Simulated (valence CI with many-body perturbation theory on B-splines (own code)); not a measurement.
## E1 line list for Rg29+

Calculated by valence CI with perturbative core correlation (CI+MBPT): four valence electrons over a frozen Dirac-Fock core [Xe] 4f14 5d10, radial functions for each j: 7 s, 7 p, 7 d, 7 f, 4 g, 2 h, with the one-electron correlation potential Σ1 (screened to all orders), the two-electron term Σ2, the three-electron term Σ3, Breit, model QED; selected single and double excitations, second order for the rest, scaled by the run's own slope (own B-spline code, finite nucleus).

No measured spectrum was set against this ion. As an estimate, large intervals hold to a few tenths of a per cent, small ones and those within an open d or f shell to about a per cent. The start configuration was taken from a lighter ion of the sequence.

Lines 1 to 50 of 568 in falling wavelength, among levels below 39.529 eV, chosen from the strongest by gf and those to the six lowest levels. Wavelengths and rates use the calculated energies. Electric multipoles are in the length gauge, E1 and E2 with the static RPA response of the core. Weak lines are less certain than strong ones. Lines between different terms over intervals too small for the method are left out, as are lines whose strength nearly cancels. Where a level lies close to another of its J and parity, the split of strength between their lines is uncertain. The highest levels of a list are the least certain.

Levels are named by their leading jj configuration (3d3/2^4 stands for four electrons in 3d with j = 3/2), which in mixed levels can hold well under half, so a name can repeat and another be missing. Letters in brackets count levels of one name in rising energy.

```
λ vac (Å)                       Upper                       Lower   A (s⁻¹)  S (a.u.)
    14660            (5f7/2^3 6s) J=8     (5f5/2 5f7/2^3) J=8 [b]  4.79e+01  1.27e-03
     7113     (5f5/2 5f7/2^3) J=6 [d]        (5f7/2^3 6s) J=5 [b]  3.25e+02  7.50e-04
     5838     (5f5/2^3 5f7/2) J=6 [b]  (5f5/2^2 5f7/2 6s) J=5 [a]  3.29e+02  4.21e-04
     5686  (5f5/2 5f7/2^2 6s) J=6 [c]      (5f5/2 5f7/2 6s^2) J=5  8.46e+02  9.98e-04
     5220          (5f7/2^2 6s^2) J=2        (5f7/2^3 6s) J=2 [a]  1.97e+03  6.92e-04
     5156            (5f7/2^3 6s) J=7     (5f5/2 5f7/2^3) J=8 [b]  1.76e+03  1.78e-03
     4824        (5f7/2^3 6s) J=5 [b]     (5f5/2 5f7/2^3) J=5 [d]  6.39e+02  3.90e-04
     4738  (5f5/2 5f7/2^2 6s) J=7 [b]   (5f5/2^2 5f7/2^2) J=8 [c]  1.65e+03  1.30e-03
     4390     (5f5/2 5f7/2^3) J=6 [c]  (5f5/2 5f7/2^2 6s) J=7 [c]  7.47e+02  4.05e-04
     4083     (5f5/2^3 5f7/2) J=4 [a]            (5f5/2^3 6s) J=4  8.45e+01  2.55e-05
     4070            (5f7/2^3 6s) J=3     (5f5/2 5f7/2^3) J=3 [e]  1.52e+03  3.55e-04
     4066  (5f5/2^2 5f7/2 6s) J=6 [c]     (5f5/2^3 5f7/2) J=5 [c]  6.86e+02  2.96e-04
     3761  (5f5/2 5f7/2^2 6s) J=4 [g]     (5f5/2 5f7/2^3) J=4 [c]  3.34e+03  7.89e-04
     3729     (5f5/2 5f7/2^3) J=6 [d]            (5f7/2^3 6s) J=6  1.67e+03  5.56e-04
     3717  (5f5/2 5f7/2^2 6s) J=5 [d]   (5f5/2^2 5f7/2^2) J=6 [e]  4.02e+03  1.12e-03
     3633  (5f5/2 5f7/2^2 6s) J=3 [f]     (5f5/2 5f7/2^3) J=4 [d]  4.51e+03  7.46e-04
     3592  (5f5/2 5f7/2^2 6s) J=3 [d]   (5f5/2^2 5f7/2^2) J=2 [f]  1.83e+03  2.93e-04
     3587  (5f5/2 5f7/2^2 6s) J=5 [b]   (5f5/2^2 5f7/2^2) J=5 [d]  1.30e+03  3.27e-04
     3560  (5f5/2 5f7/2^2 6s) J=1 [c]   (5f5/2^2 5f7/2^2) J=2 [f]  5.40e+03  3.61e-04
     3486  (5f5/2^2 5f7/2 6s) J=5 [c]     (5f5/2^3 5f7/2) J=6 [b]  1.49e+03  3.43e-04
     3455        (5f7/2^3 6s) J=5 [a]     (5f5/2 5f7/2^3) J=5 [c]  3.47e+03  7.78e-04
     3422  (5f5/2 5f7/2^2 6s) J=6 [d]   (5f5/2^2 5f7/2^2) J=6 [e]  1.86e+03  4.78e-04
     3347          (5f7/2^2 6s^2) J=4  (5f5/2 5f7/2^2 6s) J=5 [e]  7.58e+03  1.26e-03
     3222            (5f7/2^3 6s) J=3     (5f5/2 5f7/2^3) J=4 [g]  2.14e+03  2.47e-04
     3131  (5f5/2^2 5f7/2 6s) J=4 [b]     (5f5/2^3 5f7/2) J=4 [b]  2.30e+03  3.13e-04
     3113     (5f5/2 5f7/2^3) J=3 [c]  (5f5/2 5f7/2^2 6s) J=3 [b]  2.64e+03  2.75e-04
     3091   (5f5/2^2 5f7/2^2) J=8 [c]  (5f5/2^2 5f7/2 6s) J=7 [b]  1.90e+03  4.71e-04
     2952  (5f5/2 5f7/2^2 6s) J=4 [c]   (5f5/2^2 5f7/2^2) J=4 [d]  2.06e+03  2.36e-04
     2918        (5f7/2^3 6s) J=5 [a]     (5f5/2 5f7/2^3) J=4 [d]  2.08e+03  2.80e-04
     2878  (5f5/2^2 5f7/2 6s) J=5 [d]     (5f5/2^3 5f7/2) J=5 [c]  1.83e+03  2.37e-04
     2827     (5f5/2 5f7/2^3) J=4 [e]  (5f5/2 5f7/2^2 6s) J=3 [b]  2.36e+03  2.37e-04
     2718      (5f5/2 5f7/2^2 6s) J=9   (5f5/2^2 5f7/2^2) J=8 [c]  9.04e+03  1.70e-03
     2702  (5f5/2 5f7/2^2 6s) J=5 [c]   (5f5/2^2 5f7/2^2) J=5 [c]  3.85e+03  4.12e-04
     2687  (5f5/2 5f7/2^2 6s) J=2 [b]   (5f5/2^2 5f7/2^2) J=3 [d]  4.21e+03  2.01e-04
     2677            (5f7/2^3 6s) J=6     (5f5/2 5f7/2^3) J=6 [b]  2.22e+03  2.74e-04
     2662        (5f7/2^3 6s) J=4 [b]     (5f5/2 5f7/2^3) J=4 [g]  3.83e+03  3.21e-04
     2622            (5f5/2^3 6s) J=4               (5f5/2^4) J=4  9.22e+02  7.38e-05
     2607      (5f5/2 5f7/2 6s^2) J=1  (5f5/2 5f7/2^2 6s) J=2 [a]  1.85e+04  4.86e-04
     2601   (5f5/2^2 5f7/2^2) J=2 [e]  (5f5/2^2 5f7/2 6s) J=2 [b]  4.65e+03  2.02e-04
     2598      (5f5/2 5f7/2 6s^2) J=5  (5f5/2^2 5f7/2 6s) J=5 [c]  2.25e+03  2.14e-04
     2575        (5f7/2^3 6s) J=4 [a]     (5f5/2 5f7/2^3) J=5 [c]  1.37e+04  1.04e-03
     2569      (5f5/2 5f7/2 6s^2) J=5  (5f5/2^2 5f7/2 6s) J=6 [c]  7.40e+03  6.81e-04
     2560  (5f5/2 5f7/2^2 6s) J=6 [c]   (5f5/2^2 5f7/2^2) J=5 [c]  2.43e+03  2.62e-04
     2538  (5f5/2 5f7/2^2 6s) J=4 [e]   (5f5/2^2 5f7/2^2) J=4 [f]  2.96e+03  2.15e-04
     2509               (5f7/2^4) J=8      (5f5/2 5f7/2^2 6s) J=9  3.03e+03  4.02e-04
     2504            (5f7/2^3 6s) J=6     (5f5/2 5f7/2^3) J=5 [b]  4.06e+03  4.09e-04
     2496  (5f5/2^2 5f7/2 6s) J=4 [d]     (5f5/2^3 5f7/2) J=5 [c]  8.18e+03  5.65e-04
     2456  (5f5/2 5f7/2^2 6s) J=5 [b]   (5f5/2^2 5f7/2^2) J=6 [c]  5.32e+03  4.28e-04
     2455  (5f5/2^2 5f7/2 6s) J=4 [d]          (5f5/2^2 6s^2) J=4  2.91e+03  1.91e-04
     2424  (5f5/2^2 5f7/2 6s) J=3 [c]     (5f5/2^3 5f7/2) J=4 [b]  1.34e+04  6.60e-04
```

Time and hardware: the run behind this needed 3.7 min of wall time on one thread of Intel Xeon at 2.3 GHz. The host was shared with other jobs.
